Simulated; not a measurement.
C₆H₆F₂O₄Ti⁺, that is cis-TiF2(malonaldehydate)2 with one electron fewer. Total charge 1; doublet. Geometry PBE-D4/def2-SVP, that of the neutral singlet; atoms count from 1.

```xyz
19

Ti   -0.733   -1.316    0.268
F    -0.562   -2.418    1.625
F    -1.962   -2.113   -0.702
O     0.780   -0.083    1.103
C     1.967    0.114    0.715
C     2.603   -0.555   -0.358
C     1.964   -1.598   -1.031
O     0.763   -1.997   -0.819
H     2.561    0.868    1.287
H     3.642   -0.305   -0.612
H     2.523   -2.164   -1.810
O    -1.921   -0.082    1.242
C    -2.206    1.163    1.120
C    -1.805    1.988    0.066
C    -1.090    1.460   -1.036
O    -0.676    0.270   -1.141
H    -2.844    1.587    1.927
H    -2.119    3.040    0.055
H    -0.887    2.139   -1.900
```

Question: Estimate the Mulliken populations from the PBE0/def2-SVP orbitals of the program.

Answer: 
```json
{"atom": "Ti1", "charge (e)": "1.23", "spin (α − β)": "-0.05", "d electrons": "1.99"}
{"atom": "F2", "charge (e)": "-0.31", "spin (α − β)": "0.00", "d electrons": "–"}
{"atom": "F3", "charge (e)": "-0.31", "spin (α − β)": "0.00", "d electrons": "–"}
{"atom": "O4", "charge (e)": "-0.31", "spin (α − β)": "0.16", "d electrons": "–"}
{"atom": "C5", "charge (e)": "0.26", "spin (α − β)": "-0.09", "d electrons": "–"}
{"atom": "C6", "charge (e)": "-0.12", "spin (α − β)": "0.39", "d electrons": "–"}
{"atom": "C7", "charge (e)": "0.30", "spin (α − β)": "-0.06", "d electrons": "–"}
{"atom": "O8", "charge (e)": "-0.33", "spin (α − β)": "0.14", "d electrons": "–"}
{"atom": "H9", "charge (e)": "0.12", "spin (α − β)": "0.00", "d electrons": "–"}
{"atom": "H10", "charge (e)": "0.12", "spin (α − β)": "-0.02", "d electrons": "–"}
{"atom": "H11", "charge (e)": "0.13", "spin (α − β)": "0.00", "d electrons": "–"}
{"atom": "O12", "charge (e)": "-0.33", "spin (α − β)": "0.14", "d electrons": "–"}
{"atom": "C13", "charge (e)": "0.30", "spin (α − β)": "-0.06", "d electrons": "–"}
{"atom": "C14", "charge (e)": "-0.12", "spin (α − β)": "0.39", "d electrons": "–"}
{"atom": "C15", "charge (e)": "0.26", "spin (α − β)": "-0.09", "d electrons": "–"}
{"atom": "O16", "charge (e)": "-0.31", "spin (α − β)": "0.16", "d electrons": "–"}
{"atom": "H17", "charge (e)": "0.13", "spin (α − β)": "0.00", "d electrons": "–"}
{"atom": "H18", "charge (e)": "0.12", "spin (α − β)": "-0.02", "d electrons": "–"}
{"atom": "H19", "charge (e)": "0.12", "spin (α − β)": "0.00", "d electrons": "–"}
```
Mulliken values depend strongly on the basis.

Question: Where does the spin sit?

Answer: Summed by element: Ti -0.05, F 0.01, O 0.61, C 0.46, H -0.02, of 1 unpaired in all. Largest on single atoms: C14 0.39, C6 0.39, O16 0.16.

Question: And the Mayer bond orders between heavy atoms (over 0.3)?

Answer: Ti1–F2 1.12 (1.76 Å); Ti1–F3 1.12 (1.76 Å); Ti1–O4 0.47 (2.12 Å); Ti1–O8 0.62 (1.97 Å); Ti1–O12 0.62 (1.97 Å); Ti1–O16 0.47 (2.12 Å); O4–C5 1.58 (1.26 Å); C5–C6 1.23 (1.42 Å); C6–C7 1.29 (1.40 Å); C7–O8 1.46 (1.28 Å); O12–C13 1.46 (1.28 Å); C13–C14 1.29 (1.40 Å); C14–C15 1.23 (1.42 Å); C15–O16 1.58 (1.26 Å).
